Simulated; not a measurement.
**Nudged elastic band run: C3H7BO**

input.yaml

```yaml
crystal:
  periodic: [false, false, false]
  atoms:
    - { symbol: C, position_ang: [-1.601104, -0.640091, 0.09212] }
    - { symbol: C, position_ang: [-0.391308, -0.452796, -0.826248] }
    - { symbol: B, position_ang: [0.816619, 0.326139, -0.209316] }
    - { symbol: C, position_ang: [1.720269, 0.936664, 0.848304] }
    - { symbol: O, position_ang: [1.920757, 0.924319, -0.604515] }
    - { symbol: H, position_ang: [-2.38886, -1.212742, -0.400281] }
    - { symbol: H, position_ang: [-1.327549, -1.170316, 1.006327] }
    - { symbol: H, position_ang: [-2.029146, 0.319904, 0.388012] }
    - { symbol: H, position_ang: [-0.679463, 0.046181, -1.756688] }
    - { symbol: H, position_ang: [0.002706, -1.428604, -1.135801] }
    - { symbol: H, position_ang: [1.565444, 1.934209, 1.247247] }
    - { symbol: H, position_ang: [2.468535, 0.361833, 1.384938] }
basis:
  gaussian: { orbitals: def2-SVP }
hamiltonian:
  xc: hf
neb:
  order_check: false
  images: 9
  f_tol: 0.03
  max_iterations: 42
  final_atoms:
    - { symbol: C, position_ang: [-1.40959879, -0.47947975, 0.12569037] }
    - { symbol: C, position_ang: [-0.05909372, -0.45805269, -0.60177008] }
    - { symbol: B, position_ang: [1.00952067, 0.540523, 0.04766186] }
    - { symbol: C, position_ang: [2.39116326, -0.05238251, 0.28862042] }
    - { symbol: O, position_ang: [0.76112971, 1.85411305, 0.28659102] }
    - { symbol: H, position_ang: [-2.11545907, -1.15225431, -0.36456975] }
    - { symbol: H, position_ang: [-1.30194997, -0.81472439, 1.15979996] }
    - { symbol: H, position_ang: [-1.8755386, 0.50889874, 0.15358853] }
    - { symbol: H, position_ang: [-0.20355955, -0.14501147, -1.64323139] }
    - { symbol: H, position_ang: [0.34185075, -1.4746794, -0.66189524] }
    - { symbol: H, position_ang: [2.62503577, -0.54248905, 1.23578811] }
    - { symbol: H, position_ang: [-0.08660046, 2.16023879, 0.00782521] }
  initial_path:
    images:
      - { positions_ang: [[-1.601104, -0.640091, 0.09212], [-0.391308, -0.452796, -0.826248], [0.816619, 0.326139, -0.209316], [1.720269, 0.936664, 0.848304], [1.920757, 0.924319, -0.604515], [-2.38886, -1.212742, -0.400281], [-1.327549, -1.170316, 1.006327], [-2.029146, 0.319904, 0.388012], [-0.679463, 0.046181, -1.756688], [0.002706, -1.428604, -1.135801], [1.565444, 1.934209, 1.247247], [2.468535, 0.361833, 1.384938]] }
      - { positions_ang: [[-1.58105275, -0.60799467, 0.0833], [-0.38247023, -0.4923216, -0.83534751], [0.82795109, 0.30381446, -0.24718404], [1.74650497, 0.85398267, 0.85527852], [1.83053151, 1.0455648, -0.48184159], [-2.39093943, -1.17463731, -0.38507052], [-1.3184541, -1.08519438, 1.02194852], [-1.98496717, 0.38674419, 0.31713629], [-0.66324575, -0.0300743, -1.77809127], [-0.01026133, -1.48762501, -1.07751965], [1.4956408, 1.66737481, 1.37109764], [2.50766239, 0.56506635, 1.19039261]] }
      - { positions_ang: [[-1.5610015, -0.57589834, 0.07448], [-0.37363246, -0.53184721, -0.84444703], [0.83928317, 0.28148992, -0.28505208], [1.77274095, 0.77130135, 0.86225304], [1.74030601, 1.1668106, -0.35916818], [-2.39301885, -1.13653262, -0.36986003], [-1.30935921, -1.00007276, 1.03757004], [-1.94078833, 0.45358438, 0.24626059], [-0.6470285, -0.10632959, -1.79949454], [-0.02322865, -1.54664603, -1.01923829], [1.42583759, 1.40054061, 1.49494827], [2.54678978, 0.76829969, 0.99584722]] }
      - { positions_ang: [[-1.54095025, -0.54380201, 0.06565999], [-0.36479468, -0.57137281, -0.85354654], [0.85061526, 0.25916537, -0.32292013], [1.79897692, 0.68862002, 0.86922755], [1.65008052, 1.2880564, -0.23649477], [-2.39509828, -1.09842793, -0.35464955], [-1.30026431, -0.91495113, 1.05319156], [-1.8966095, 0.52042457, 0.17538488], [-0.63081125, -0.18258489, -1.82089781], [-0.03619598, -1.60566704, -0.96095694], [1.35603439, 1.13370642, 1.61879891], [2.58591717, 0.97153304, 0.80130183]] }
      - { positions_ang: [[-1.52089901, -0.51170569, 0.05683999], [-0.35595691, -0.61089842, -0.86264605], [0.86194735, 0.23684083, -0.36078817], [1.8252129, 0.60593869, 0.87620207], [1.55985502, 1.4093022, -0.11382135], [-2.39717771, -1.06032323, -0.33943907], [-1.29116942, -0.82982951, 1.06881308], [-1.85243067, 0.58726476, 0.10450917], [-0.614594, -0.25884018, -1.84230108], [-0.04916331, -1.66468806, -0.90267558], [1.28623118, 0.86687222, 1.74264954], [2.62504456, 1.17476638, 0.60675644]] }
      - { positions_ang: [[-1.50084776, -0.47960936, 0.04801999], [-0.34711914, -0.65042402, -0.87174556], [0.87327944, 0.21451629, -0.39865621], [1.85144887, 0.52325736, 0.88317659], [1.46962953, 1.53054799, 0.00885206], [-2.39925714, -1.02221854, -0.32422858], [-1.28207452, -0.74470789, 1.0844346], [-1.80825183, 0.65410495, 0.03363346], [-0.59837675, -0.33509548, -1.86370434], [-0.06213064, -1.72370907, -0.84439423], [1.21642798, 0.60003803, 1.86650018], [2.66417196, 1.37799973, 0.41221105]] }
      - { positions_ang: [[-1.48259796, -0.47958344, 0.06355406], [-0.28951406, -0.61194976, -0.81775047], [0.90052768, 0.27971763, -0.30939259], [1.95939175, 0.40812939, 0.76426535], [1.32792957, 1.59526101, 0.06439985], [-2.34249752, -1.0482257, -0.33229682], [-1.28604961, -0.75871119, 1.09950767], [-1.82170919, 0.62506371, 0.05762448], [-0.51941331, -0.29707868, -1.81960975], [0.01866564, -1.67390314, -0.80789443], [1.49814954, 0.37153261, 1.74035776], [2.11401747, 1.53444754, 0.33133388]] }
      - { positions_ang: [[-1.46434817, -0.47955751, 0.07908814], [-0.23190897, -0.57347549, -0.76375537], [0.92777593, 0.34491897, -0.22012898], [2.06733463, 0.29300142, 0.64535412], [1.1862296, 1.65997402, 0.11994764], [-2.28573791, -1.07423285, -0.34036505], [-1.2900247, -0.77271449, 1.11458075], [-1.83516654, 0.59602247, 0.08161549], [-0.44044987, -0.25906188, -1.77551516], [0.09946192, -1.62409721, -0.77139463], [1.7798711, 0.1430272, 1.61421535], [1.56386299, 1.69089535, 0.25045671]] }
      - { positions_ang: [[-1.44609838, -0.47953159, 0.09462222], [-0.17430389, -0.53500123, -0.70976027], [0.95502418, 0.41012031, -0.13086537], [2.1752775, 0.17787344, 0.52644289], [1.04452964, 1.72468703, 0.17549543], [-2.22897829, -1.10024, -0.34843328], [-1.29399979, -0.78671779, 1.12965382], [-1.84862389, 0.56698123, 0.1056065], [-0.36148643, -0.22104507, -1.73142057], [0.1802582, -1.57429127, -0.73489483], [2.06159265, -0.08547822, 1.48807294], [1.01370851, 1.84734316, 0.16957954]] }
      - { positions_ang: [[-1.42784858, -0.47950567, 0.11015629], [-0.11669881, -0.49652696, -0.65576518], [0.98227242, 0.47532165, -0.04160175], [2.28322038, 0.06274547, 0.40753165], [0.90282968, 1.78940004, 0.23104323], [-2.17221868, -1.12624715, -0.35650152], [-1.29797488, -0.80072109, 1.14472689], [-1.86208125, 0.53793998, 0.12959751], [-0.28252299, -0.18302827, -1.68732598], [0.26105447, -1.52448534, -0.69839503], [2.34331421, -0.31398364, 1.36193052], [0.46355402, 2.00379098, 0.08870237]] }
      - { positions_ang: [[-1.40959879, -0.47947975, 0.12569037], [-0.05909372, -0.45805269, -0.60177008], [1.00952067, 0.540523, 0.04766186], [2.39116326, -0.05238251, 0.28862042], [0.76112971, 1.85411305, 0.28659102], [-2.11545907, -1.15225431, -0.36456975], [-1.30194997, -0.81472439, 1.15979996], [-1.8755386, 0.50889874, 0.15358853], [-0.20355955, -0.14501147, -1.64323139], [0.34185075, -1.4746794, -0.66189524], [2.62503577, -0.54248905, 1.23578811], [-0.08660046, 2.16023879, 0.00782521]] }
```

Run as:

```bash
$ dft run input.yaml --threads 2 --pin off --max-ram 3072MiB --backend cpu --events-out ev --progress --plain --runs-dir out
```

Output, in part (warnings, iteration lines, the closing report on the highest movable image, with atoms numbered from 0):

```
NEB end point (image 0): max|allowed force component| = 1.010e-2 eV/Å (the criterion of neb.relax_end_points is 1.000e-2)
NEB end point (image 10): max|allowed force component| = 9.865e-3 eV/Å (the criterion of neb.relax_end_points is 1.000e-2)
NEB iter   1: max|band force component| = 5.752e3 eV/Å  barrier→ = 501.4225 eV  barrier← = 499.7031 eV  Δτ_max = 0.2000 Å  (431 SCF iters)
NEB iter   2: max|band force component| = 6.566e2 eV/Å  barrier→ = 95.4001 eV  barrier← = 93.6806 eV  Δτ_max = 0.2000 Å  (337 SCF iters)
NEB iter   3: max|band force component| = 5.329e2 eV/Å  barrier→ = 77.2710 eV  barrier← = 75.5516 eV  Δτ_max = 0.2000 Å  (336 SCF iters)
NEB iter   4: max|band force component| = 3.007e2 eV/Å  barrier→ = 50.6375 eV  barrier← = 48.9181 eV  Δτ_max = 0.1950 Å  (347 SCF iters)
NEB iter   5: max|band force component| = 2.237e2 eV/Å  barrier→ = 41.1605 eV  barrier← = 39.4410 eV  Δτ_max = 0.1950 Å  (339 SCF iters)
NEB iter   6: max|band force component| = 1.158e2 eV/Å  barrier→ = 24.8020 eV  barrier← = 23.0825 eV  Δτ_max = 0.1716 Å  (361 SCF iters)
NEB iter   7: max|band force component| = 1.080e2 eV/Å  barrier→ = 18.7556 eV  barrier← = 17.0362 eV  Δτ_max = 0.0903 Å  (357 SCF iters)
NEB iter   8: max|band force component| = 1.024e2 eV/Å  barrier→ = 17.2360 eV  barrier← = 15.5165 eV  Δτ_max = 0.1692 Å  (348 SCF iters)
NEB iter   9: max|band force component| = 6.141e1 eV/Å  barrier→ = 12.7627 eV  barrier← = 11.0433 eV  Δτ_max = 0.1787 Å  (360 SCF iters)
NEB iter  10: max|band force component| = 2.892e1 eV/Å  barrier→ = 8.3247 eV  barrier← = 6.6052 eV  Δτ_max = 0.1856 Å  (369 SCF iters)
NEB iter  11: max|band force component| = 1.309e1 eV/Å  barrier→ = 4.7548 eV  barrier← = 3.0353 eV  Δτ_max = 0.2000 Å  (373 SCF iters)
NEB iter  12: max|band force component| = 1.287e1 eV/Å  barrier→ = 5.7448 eV  barrier← = 4.0254 eV  Δτ_max = 0.1011 Å  (389 SCF iters)
NEB iter  13: max|band force component| = 5.944e0 eV/Å  barrier→ = 3.3005 eV  barrier← = 1.5811 eV  Δτ_max = 0.1980 Å  (376 SCF iters)
NEB iter  14: max|band force component| = 3.724e0 eV/Å  barrier→ = 2.8335 eV  barrier← = 1.1141 eV  Δτ_max = 0.2000 Å  (366 SCF iters)
NEB iter  15: max|band force component| = 1.940e0 eV/Å  barrier→ = 2.3820 eV  barrier← = 0.6625 eV  Δτ_max = 0.1985 Å  (364 SCF iters)
NEB iter  16: max|band force component| = 2.529e0 eV/Å  barrier→ = 2.3563 eV  barrier← = 0.6368 eV  Δτ_max = 0.1001 Å  (364 SCF iters)
NEB iter  17: max|band force component| = 1.485e0 eV/Å  barrier→ = 2.3950 eV  barrier← = 0.6755 eV  Δτ_max = 0.1025 Å  (365 SCF iters)
NEB iter  18: max|band force component| = 2.002e0 eV/Å  barrier→ = 2.4652 eV  barrier← = 0.7457 eV  Δτ_max = 0.0500 Å  (367 SCF iters)
NEB iter  19: max|band force component| = 8.481e-1 eV/Å  barrier→ = 2.4868 eV  barrier← = 0.7673 eV  CI = image 5  Δτ_max = 0.1002 Å  (370 SCF iters)
NEB iter  20: max|band force component| = 1.263e0 eV/Å  barrier→ = 2.6677 eV  barrier← = 0.9482 eV  CI = image 5  Δτ_max = 0.1032 Å  (366 SCF iters)
NEB iter  21: max|band force component| = 1.515e0 eV/Å  barrier→ = 2.9115 eV  barrier← = 1.1921 eV  CI = image 5  Δτ_max = 0.1998 Å  (379 SCF iters)
NEB iter  22: max|band force component| = 1.683e0 eV/Å  barrier→ = 3.2213 eV  barrier← = 1.5019 eV  CI = image 5  Δτ_max = 0.1989 Å  (357 SCF iters)
NEB iter  23: max|band force component| = 1.596e0 eV/Å  barrier→ = 3.3254 eV  barrier← = 1.6060 eV  CI = image 5  Δτ_max = 0.2000 Å  (371 SCF iters)
NEB iter  24: max|band force component| = 2.691e0 eV/Å  barrier→ = 3.4869 eV  barrier← = 1.7674 eV  CI = image 5  Δτ_max = 0.1053 Å  (374 SCF iters)
NEB iter  25: max|band force component| = 1.282e0 eV/Å  barrier→ = 3.5714 eV  barrier← = 1.8519 eV  CI = image 5  Δτ_max = 0.2000 Å  (351 SCF iters)
NEB iter  26: max|band force component| = 1.385e0 eV/Å  barrier→ = 3.5332 eV  barrier← = 1.8138 eV  CI = image 5  Δτ_max = 0.0994 Å  (367 SCF iters)
NEB iter  27: max|band force component| = 6.605e-1 eV/Å  barrier→ = 3.5418 eV  barrier← = 1.8223 eV  CI = image 5  Δτ_max = 0.0654 Å  (383 SCF iters)
NEB iter  28: max|band force component| = 3.998e-1 eV/Å  barrier→ = 3.5185 eV  barrier← = 1.7991 eV  CI = image 5  Δτ_max = 0.0401 Å  (355 SCF iters)
NEB iter  29: max|band force component| = 1.281e-1 eV/Å  barrier→ = 3.5175 eV  barrier← = 1.7981 eV  CI = image 5  Δτ_max = 0.0240 Å  (382 SCF iters)
NEB iter  30: max|band force component| = 4.445e-2 eV/Å  barrier→ = 3.5171 eV  barrier← = 1.7976 eV  CI = image 5  Δτ_max = 0.0183 Å  (343 SCF iters)
NEB iter  31: max|band force component| = 1.491e-1 eV/Å  barrier→ = 3.5170 eV  barrier← = 1.7976 eV  CI = image 5  Δτ_max = 0.0092 Å  (351 SCF iters)
NEB iter  32: max|band force component| = 2.587e-2 eV/Å  barrier→ = 3.5170 eV  barrier← = 1.7975 eV  CI = image 5  Δτ_max = 0.0000 Å  (813 SCF iters)
Total energy: -5903.04857726 eV, -216.9330339842 hartree
Atom 0 at    -1.573250    -0.442383     0.047553 Å, force    -0.003760    -0.000367     0.003238 eV/Å
Atom 1 at    -0.285401    -0.568210    -0.783546 Å, force     0.004244     0.000776    -0.001731 eV/Å
Atom 2 at     0.902711     0.243472    -0.163320 Å, force    -0.005788    -0.004026    -0.004000 eV/Å
Atom 3 at     2.001545     0.317473     0.900328 Å, force     0.001670     0.001553    -0.001901 eV/Å
Atom 4 at     1.265680     1.540111    -0.248152 Å, force     0.006596     0.002143     0.002965 eV/Å
Atom 5 at    -2.386221    -1.012117    -0.404899 Å, force     0.000442     0.000784    -0.000665 eV/Å
Atom 6 at    -1.433919    -0.819136     1.063063 Å, force     0.000916    -0.001267    -0.000457 eV/Å
Atom 7 at    -1.898907     0.596784     0.121183 Å, force     0.000357    -0.000011     0.000767 eV/Å
Atom 8 at    -0.469412    -0.209288    -1.799578 Å, force    -0.000901    -0.000660     0.000090 eV/Å
Atom 9 at    -0.002873    -1.621152    -0.863991 Å, force     0.000802     0.000724     0.000871 eV/Å
Atom 10 at     1.609077     0.531660     1.898073 Å, force    -0.002329     0.002111     0.000491 eV/Å
Atom 11 at     2.347870     1.387486     0.267385 Å, force    -0.002250    -0.001761     0.000332 eV/Å
Dipole moment:    -0.237967    -0.228099     0.086325 e Å
```

The forces met the threshold. The profile has 3 maxima (images 3, 5, 9) with wells between them (images 4, 7): this band takes more than one step, which may be the mechanism or a detour left from its start path. Neighbouring images differ by up to 3.5 eV, so the band resolves the path poorly. A vibrational analysis at the climbing image gives one clearly imaginary mode, 2062i cm⁻¹, and a faint second one (40i cm⁻¹) that may be numerical noise or a soft torsion: probably a first-order saddle point. The orbitals stay closed-shell, which can raise the energy where a bond breaks towards radicals; this wasn't checked here.

Final band (atoms are numbered from 1 in the order of the input):

| image | path coordinate (Å) | energy (kcal/mol) | C4–O5 (Å) | C4–H12 (Å) | O5–H12 (Å) |
| --- | --- | --- | --- | --- | --- |
| 0 | 0.00 | 0.0 | 1.47 | 1.09 | 2.14 |
| 1 | 1.13 | 0.3 | 1.47 | 1.09 | 2.14 |
| 2 | 2.26 | 0.7 | 1.47 | 1.09 | 2.14 |
| 3 | 3.38 | 1.9 | 1.47 | 1.09 | 2.14 |
| 4 | 4.51 | 0.9 | 1.47 | 1.08 | 2.13 |
| 5 | 5.64 | 81.1 | 1.83 | 1.29 | 1.21 |
| 6 | 6.53 | 45.0 | 2.36 | 2.27 | 0.95 |
| 7 | 7.41 | 40.6 | 2.55 | 2.66 | 0.94 |
| 8 | 8.30 | 42.4 | 2.61 | 2.93 | 0.93 |
| 9 | 9.19 | 42.6 | 2.43 | 3.29 | 0.94 |
| 10 | 10.08 | 39.7 | 2.51 | 3.33 | 0.94 |

The run took 11 min on 2 threads of Intel(R) Xeon(R) Platinum 8259CL CPU @ 2.50GHz (Skylake/Cascade Lake), on a shared host, peak memory 0.24 GiB.
